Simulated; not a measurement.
Task: Charge is removed step by step from the 4d5/2 level of Rg, starting from [Kr] 4d(3/2: 4, 5/2: 6) 4f14 5s2 5p6 5d10 5f14 6s2 6p6 6d10 7s1. Method: Dirac Kohn-Sham, LDA (Slater exchange, Perdew-Wang correlation), spin-unpolarised, spherical densities, finite nucleus; Fermi nuclear charge, rms radius 6.05 fm (estimated from 0.836 A^(1/3) + 0.57 fm); computed with a radial shooting solver on a logarithmic mesh with Libxc functionals. At the starting occupation the eigenvalue is -1437.9 eV. Estimate the energy to remove one whole electron from this level, the eigenvalue at the end, and how far E(n) bends from a straight line.

Result: Delta-SCF 1459.2 eV; final eigenvalue -1480.9 eV; the deviation from the straight line is -5.379 eV at 0.5 electron removed, the largest on the grid computed. Slater's transition state (half an electron removed) gives 1459.1 eV. Integrating minus the eigenvalue over the occupation (Janak's theorem) gives 1459.2 eV. The mean slope of the eigenvalue, de/dn, is 43.0 eV per electron.

Time and hardware: 9 timed runs behind this needed 0.19 to 0.2 s of wall time each (median 0.19 s), on one thread (processor not recorded).
